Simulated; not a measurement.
Reaction (formal exchange of groups at a B–Si bond): `B[SiH2]C(O)F` + `BO` → `BBO` + `OC(F)[SiH3]`

Program: an electronic-structure code. Geometries: PBE0-D4/def2-TZVP. ΔE: electronic, gas phase. CBS: MP2 limit from def2 TZ/QZ plus the TZ coupled-cluster correction, frozen cores. This one scheme is used for every species. One conformer a species, not always the lowest.

| species | CCSD(T)/CBS(def2) energy (Eh) |
| --- | --- |
| `B[SiH2]C(O)F` | -530.44445 |
| `BO` | -101.80414 |
| `BBO` | -127.16606 |
| `OC(F)[SiH3]` | -505.08050 |

(1) Work out ΔE.

Largest T1 diagnostic among the species: 0.014.

## Answers

(1) ΔE = (-127.16606) + (-505.08050) − (-530.44445) − (-101.80414) = 0.00203 Eh = +1.3 kcal/mol.

Leaving LDA and LC-ωPBE aside and taking each functional with its dispersion term where it has one, the values, not all of them listed here, spread over 1.1 kcal/mol, from B97M-V to PBE-QIDH. In def2-TZVPP, CCSD(T) changes the Hartree–Fock value by +1.3 kcal/mol (the triples alone add +0.3 kcal/mol) and MP2 changes it by +1.3 kcal/mol.

Wall-clock times of runs on species here: PBE0-D4/def2-TZVP vibrational analysis (4 runs), 13 s to 2.2 min each. They ran on 2 to 4 threads of Arm Neoverse V1 or Arm Neoverse V2 (where recorded). Some shared hosts; development build.
